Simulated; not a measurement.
Species: Cn I. Configuration: [Rn] 5f14 6d10 7s2 (a chosen configuration; the ground configuration is not known).

Method: scalar-relativistic Kohn-Sham, PW91, spin-unpolarised, spherical densities, finite nucleus; Fermi nuclear charge, rms radius 6.07 fm (estimated from 0.836 A^(1/3) + 0.57 fm); computed with a radial shooting solver on a logarithmic mesh with Libxc functionals.

Energy parts (eV):
part                       energy
total                 -1276544.40
kinetic                1689135.94
electron-nucleus      -3402020.19
Hartree                 454998.97
exchange-correlation    -18659.12

Orbitals (lengths in bohr, moments of r in powers of bohr; <r^-3> diverges for s and p1/2; r(max) is where P^2 peaks):
orbital,occ.,eigenvalue (eV),<r^-3>,r(max)
1s,2,-192158.6,-,0.005271
2s,2,-39111.84,-,0.03430
2p,6,-29390.52,116200,0.03185
3s,2,-10475.06,-,0.09934
3p,6,-7881.701,30570,0.1079
3d,10,-6305.185,2681,0.08950
4s,2,-2985.026,-,0.2203
4p,6,-2145.975,8872,0.2467
4d,10,-1546.254,734.0,0.2495
4f,14,-989.4093,172.2,0.2103
5s,2,-769.0329,-,0.4391
5p,6,-489.9945,2532,0.5033
5d,10,-271.9191,184.8,0.5537
5f,14,-72.6142,31.40,0.6125
6s,2,-135.7245,-,0.8713
6p,6,-61.2206,500.2,1.060
6d,10,-8.1512,19.40,1.391
7s,2,-9.3372,-,2.070

The highest occupied level is 6d at -8.151 eV. Summed over all electrons, <r^2> = 78.13 bohr^2, which gives a Langevin (diamagnetic) susceptibility term of -61.9 x 10^-6 cm^3/mol. The electron density at the nucleus is 4.054e+07 e/bohr^3 (large components only).

Timing: the calculation behind this took 0.21 s on one thread (processor not recorded).
